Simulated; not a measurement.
Values are calculated unless marked as measured or tabulated.
Es LVI, configuration [Kr] 4d8. Level of theory: scalar-relativistic Kohn-Sham, PBE, spin-polarised, spherical densities, finite nucleus; open shells are filled with parallel spins first (spin-orbit coupling, left out, can overturn this in heavy ions); Fermi nuclear charge, rms radius 5.85 fm (estimated from 0.836 A^(1/3) + 0.57 fm) (a radial shooting solver on a logarithmic mesh with Libxc functionals).

Normalised radial functions P(r) = r R(r), r in bohr:

```
   r/bohr * 4p down, o 4d up (the largest magnitude, 2.24, reaches the edge; | marks zero, & curves that meet)
0.0007295                             &
  0.00092                             &
  0.00117                             &
 0.001487                             &
 0.001875                             o*
 0.002384                             o*
  0.00303                             o*
 0.003852                             o *
 0.004858                             o *
 0.006176                             o  *
 0.007851                             o   *
 0.009901                             o     *
  0.01259                             |o      *
    0.016                             |o        *
  0.02034                             | o        *
  0.02565                             |   o       *
  0.03261                             |     o    *
  0.04146                             |       * o
  0.05228                             |*           o
  0.06646                      *      |               o
  0.08449              *              |                o
   0.1074            *                |            o
   0.1355                   *         |   o
   0.1722                   o         |    *
   0.2189       o                     |                    *
   0.2761   o                         |                          *
   0.3509        o                    |                     *
   0.4461                 o           |          *
   0.5672                         o   |   *
   0.7153                            o|*
   0.9093                             &
```

4p down: eigenvalue -3874.0 eV, 2 radial nodes at r = 0.0546, 0.160 bohr, <r> = 0.284 bohr, 90 % of the charge inside 0.405 bohr. 4d up: eigenvalue -3458.1 eV, 1 radial node at r = 0.145 bohr, <r> = 0.283 bohr, 90 % of the charge inside 0.412 bohr.

The run behind this needed 0.2 s on one thread (processor not recorded).
